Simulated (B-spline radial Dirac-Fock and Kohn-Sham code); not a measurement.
## Form factor and incoherent scattering function of Po⁷⁺

System: Po⁷⁺, 1s2 2s2 2p6 3s2 3p6 3d10 4s2 4p6 4d10 4f14 5s2 5p6 5d9.

Input of the calculation (task.json; shells as n, l, electrons):

```json
{"items": [{
  "Z": 84,
  "q": 7,
  "cfg": [[1, 0, 2], [2, 0, 2], [2, 1, 6], [3, 0, 2], [3, 1, 6], [3, 2, 10], [4, 0, 2], [4, 1, 6], [4, 2, 10], [4, 3, 14], [5, 0, 2], [5, 1, 6], [5, 2, 9]],
  "A": 209,
  "rrms": 5.5628,
  "do": ["scatter"],
  "s": [0.0, 0.05, 0.1, 0.15, 0.2, 0.25, 0.3, 0.35, 0.4, 0.45, 0.5, 0.6, 0.7, 0.8, 0.9, 1.0, 1.1, 1.2, 1.4, 1.6, 1.8, 2.0, 2.5, 3.0, 3.5, 4.0, 5.0, 6.0],
  "pz": [0, 0.1, 0.2, 0.3, 0.4, 0.5, 0.6, 0.8, 1.0, 1.2, 1.4, 1.6, 1.8, 2.0, 2.5, 3.0, 4.0, 5.0, 7.0, 10.0, 15.0, 20.0, 30.0, 40.0, 60.0, 100.0],
  "hv_scatter": [1000, 5000, 8047.8, 10000, 17479.3, 200000, 500000, 1000000]
}]}
```

Launch: `python xray_run.py task.json out`

Calculated with a radial atomic solver, using configuration-average Dirac-Fock orbitals. f₀ is the Fourier transform of the spherical electron density, S the Waller-Hartree incoherent function, and s = sin θ/λ. The electron scattering factor follows from the Mott-Bethe formula f_e = 0.023934 Å⁻¹·(Z − f₀)/s².

```
s (Å⁻¹)      f₀       S  f_e (Å)
      0  77.000   0.000        –
   0.05  76.515   0.445   71.655
    0.1  75.106   1.689   21.287
   0.15  72.896   3.505   11.812
    0.2  70.068   5.625    8.336
   0.25  66.830   7.833    6.575
    0.3  63.386  10.009    5.482
   0.35  59.912  12.115    4.706
    0.4  56.541  14.159    4.108
   0.45  53.361  16.161    3.621
    0.5  50.421  18.127    3.215
    0.6  45.285  21.922    2.574
    0.7  41.022  25.430    2.099
    0.8  37.401  28.553    1.743
    0.9  34.223  31.282    1.471
      1  31.365  33.677    1.260
    1.1  28.767  35.823    1.093
    1.2  26.413  37.793    0.957
    1.4  22.443  41.378    0.752
    1.6  19.441  44.615    0.604
    1.8  17.270  47.570    0.493
      2  15.705  50.263    0.409
    2.5  13.064  55.797    0.272
      3  10.891  59.726    0.194
    3.5   8.908  62.548    0.147
      4   7.316  64.705    0.115
      5   5.444  67.861    0.075
      6   4.570  70.049    0.053
```

f₀ starts at the number of electrons, 77, and has fallen to half at s ≈ 0.77 Å⁻¹. The sum of ⟨r²⟩ over the electrons is 26.51 bohr². For an ion f_e diverges as s goes to zero, because of the net charge.
